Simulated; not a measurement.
CH8ClGeNSi, SMILES `C[N]([GeH3])[SiH2]Cl`. Charge 0, multiplicity 1.

Z-matrix (Å, degrees):
```
C
N 1 1.458
H 1 1.094 2 110.5
H 1 1.095 2 110.8 3 -118.7
H 1 1.096 2 112.5 3 120.3
Ge 2 1.850 1 115.4 3 170.4
Si 2 1.699 1 119.4 3 -25.2
H 6 1.532 2 107.6 1 -179.5
H 6 1.539 2 107.3 1 -59.1
H 6 1.540 2 109.8 1 59.4
Cl 7 2.073 2 113.7 1 -74.5
H 7 1.481 2 109.5 1 42.7
H 7 1.479 2 109.0 1 167.1
```

Question: List the harmonic frequencies (cm⁻¹, unscaled) at PBE0-D4/def2-TZVP. (Best estimate.)

Answer: The calculation gave: 40, 80, 118, 152, 192, 242, 288, 473, 535, 582, 627, 652, 766, 829, 860, 884, 890, 924, 949, 1138, 1143, 1223, 1460, 1487, 1505, 2139, 2149, 2186, 2241, 2263, 3013, 3072, 3097.

Question: Is this a minimum?

Answer: Yes, all 33 modes are real.

Question: Give the ideal-gas thermochemistry at 298.15 K and 1 bar (rigid rotor, harmonic oscillator; point group C1, symmetry number 1).

Answer: Zero-point energy 228.5 kJ/mol; H(298) − E = 253.8 kJ/mol; entropy 396.7 J/(mol·K), of which translation 172.9, rotation 122.2, vibration 101.6; G(298) − E = 135.6 kJ/mol. Modes under 100 cm⁻¹ are hindered rotations or soft bends, so the harmonic entropy is rough.

Question: And at 400, 500, 600, 800 and 1000 K?

Answer: 
```json
{"T (K)": "400", "H − E (kJ/mol)": "268.5", "S (J/mol/K)": "439.0", "G − E (kJ/mol)": "93.0"}
{"T (K)": "500", "H − E (kJ/mol)": "285.4", "S (J/mol/K)": "476.5", "G − E (kJ/mol)": "47.2"}
{"T (K)": "600", "H − E (kJ/mol)": "304.2", "S (J/mol/K)": "510.8", "G − E (kJ/mol)": "-2.2"}
{"T (K)": "800", "H − E (kJ/mol)": "346.5", "S (J/mol/K)": "571.4", "G − E (kJ/mol)": "-110.6"}
{"T (K)": "1000", "H − E (kJ/mol)": "393.5", "S (J/mol/K)": "623.7", "G − E (kJ/mol)": "-230.3"}
```

Question: Rotational constants (cm⁻¹)?

Answer: 0.1148, 0.03044, 0.02778.

Wall-clock times of runs on this molecule (13 atoms): PBE0-D4/def2-TZVP relaxation, 59 s; PBE0-D4/def2-TZVP vibrational analysis, 4.4 min. They ran on 4 threads of Arm Neoverse V2. The hosts were shared, and the program was a development build.
